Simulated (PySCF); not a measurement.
Species: C₆H₁₃As.
SMILES with atom numbers: `[CH3:1][C@@H:2]([CH2:3][AsH2:4])[CH:5]1[CH2:6][CH2:7]1` (hydrogens: H8, H9, H10 on C1; H11 on C2; H12, H13 on C3; H14, H15 on As4; H16 on C5; H17, H18 on C6; H19, H20 on C7)

Level: PBE0/def2-SVPD in PySCF, non-relativistic, on one gas-phase PBE0-D3(BJ)/def2-SVP geometry that isn't relaxed in the solvent. The solvent is an IEF-PCM continuum (van der Waals radii × 1.2), and excitations are vertical TDDFT with non-equilibrium linear response and a frozen core. The model holds no explicit solvent molecules, cavitation or dispersion. Spin–orbit coupling is left out although an atom past zinc is present.

Gas-phase singlets (H = HOMO, L = LUMO):

| state | E (eV) | λ (nm) | f | leading configurations |
| --- | --- | --- | --- | --- |
| S1 | 6.212 | 200 | 0.069 | H→L 96% |
| S2 | 6.636 | 187 | 0.056 | H→L+1 94% |
| S3 | 6.827 | 182 | 0.154 | H→L+2 84%, H→L+4 11% |
| S4 | 7.307 | 170 | 0.005 | H→L+4 62%, H→L+3 24%, H→L+2 9% |
| S5 | 7.384 | 168 | 0.013 | H-1→L 78%, H→L+3 9% |

Question: Give the list for chloroform (ε = 4.711), n² = 2.09.

Answer: 
| state | E (eV) | λ (nm) | f | leading configurations | change by rank (eV) |
| --- | --- | --- | --- | --- | --- |
| S1 | 6.233 | 199 | 0.106 | H→L 97% | +0.021 |
| S2 | 6.597 | 188 | 0.092 | H→L+1 95% | -0.039 |
| S3 | 6.757 | 183 | 0.228 | H→L+2 93% | -0.070 |
| S4 | 7.369 | 168 | 0.020 | H-1→L 93% | +0.062 |
| S5 | 7.479 | 166 | 0.007 | H→L+4 78%, H→L+3 15% | +0.095 |

Question: How do the frontier levels move from gas to chloroform?

Answer: 
```tsv
orbital	gas (eV)	solvent (eV)	change (eV)	Löwdin shares, gas	Löwdin shares, solvent
LUMO+2	1.00	1.04	+0.04	As4 36 %, H15 11 %, C3 10 %, H14 10 %	As4 44 %, H15 13 %, C3 11 %, H14 11 %
LUMO+1	0.73	0.80	+0.07	As4 50 %, H14 15 %, H15 11 %, C3 5 %	As4 53 %, H14 15 %, H15 11 %, C3 5 %
LUMO	0.31	0.42	+0.11	As4 35 %, C3 11 %, H15 10 %, H14 10 %	As4 37 %, C3 11 %, H15 10 %, H14 10 %
HOMO	-7.05	-7.03	+0.02	As4 62 %, C3 14 %, H14 7 %, H15 7 %	As4 61 %, C3 14 %, H14 7 %, H15 7 %
HOMO-1	-8.06	-7.92	+0.14	C5 27 %, C7 20 %, C6 14 %, C3 8 %	C5 28 %, C7 20 %, C6 14 %, C3 8 %
HOMO-2	-8.33	-8.19	+0.14	C6 33 %, C7 23 %, C5 15 %, C2 6 %	C6 32 %, C7 24 %, C5 15 %, C2 6 %
HOMO-3	-8.95	-8.81	+0.14	C2 16 %, C3 15 %, As4 14 %, C5 12 %	C2 17 %, C3 15 %, As4 13 %, C5 13 %
```

The HOMO–LUMO gap goes from 7.36 to 7.45 eV.

The values belong to the conformer `[CH3:1][C@@H:2]([CH2:3][AsH2:4])[CH:5]1[CH2:6][CH2:7]1`: C1–C2–C3–As4 -62°, C1–C2–C5–C6 154°, H–As4–C3–C2 -72°, H–As4–C3–C2 -165°.

Of two timed runs behind this (TDDFT PBE0/def2-SVPD; inputs of 20 atoms), the shorter needed 68 s of wall time and the longer 4.5 min, on one thread of Arm Neoverse V2. The hosts were shared, so the times are rough.
